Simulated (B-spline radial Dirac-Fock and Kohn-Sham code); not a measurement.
## 2p1/2 emission of Md³⁺

System: the Md³⁺ ion, [Rn] 5f12.

Model: independent-particle radiative and Coulomb Auger rates from relativistic LDA hole-state orbitals, with Dirac-Fock energies. Program: a B-spline atomic structure program.

```
 line  multipole  energy (eV)  width (meV)  share (%)
   Lη         E1      19991.2          145       2.14
L2-M3         E2      21875.2         8.76      0.130
  Lβ1         E1      22546.1         5030       74.5
  Lγ5         E1      25407.7         41.0      0.607
L2-N3         E2      26009.1         2.84     0.0420
  Lγ1         E1      26327.9         1220       18.1
L2-N6         E2            –         9.66      0.143
L2-O1         E1      26962.7         11.5      0.171
  Lγ6         E1      27278.1          273       4.05
L2-P1         E1      27374.4         2.39     0.0355
```

The listed lines hold 99.9 % of the radiative rate. A dash stands for an energy that rests on an unreliable hole state. The radiative width is 6.75 eV in the length form and 6.93 eV in the velocity form; the two differ because the transition energies are not eigenvalue differences of the potential that gave the orbitals.

Values without a named source are computed, but for edge energies of neutral atoms, which are taken from tables.
